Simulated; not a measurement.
Reaction (ligand exchange at the Si–N bond): `OC(O)(F)N[SiH3]` + `N[SiH](N)Cl` → `N[SiH](Cl)N[SiH3]` + `NC(O)(O)F`

Calculated with an electronic-structure code (gas phase, PBE0-D4/def2-TZVP geometries, no zero-point term in ΔE). CCSD(T)/CBS adds triple-zeta CCSD(T) − MP2 to the extrapolated MP2 energy (def2 sets, frozen cores). DFT in def2-TZVPP. B3LYP here is the variant with VWN-RPA as its local correlation; programs differ in this. One conformer a species, not always the lowest.

```tsv
level	ΔE (kcal/mol)	difference from CCSD(T)/CBS
r2SCAN-D4	-2.8	0.1
B3LYP-D4	-2.9	0.0
ωB97X-V	-2.6	0.3
ωB97M-V	-2.7	0.2
B2PLYP	-2.6	0.3
PBE	-2.6	0.3
r2SCAN	-2.7	0.2
PBE0	-2.8	0.1
B3LYP	-2.3	0.6
HF/def2-TZVPP	-2.9	0.0
SCS-MP2/def2-TZVPP	-2.9	0.0
HF/def2-QZVPP	-2.8	0.1
MP2/def2-QZVPP	-2.8	0.1
SCS-MP2/def2-QZVPP	-2.8	0.1
HF/CBS(def2)	-2.8	0.1
CCSD/CBS(def2)	-2.8	0.1
CCSD(T)/CBS	-2.9	0
```

Largest T1 diagnostic among the species: 0.011.

CCSD(T)/CBS has its own doubt, a few kJ/mol and more with outer-core shells, so smaller differences from it don't rank the levels.

Wall times of runs on species here (9 to 12 atoms): PBE0-D4/def2-TZVPP single point (4 runs), 2.7 to 5.5 s each; CCSD(T)/def2-TZVPP single point (4 runs), 1.9 to 6.2 min each. They ran on 2 to 4 threads of various AMD EPYC and Arm Neoverse processors (where recorded). Some hosts were shared with other jobs. The program was a development build.
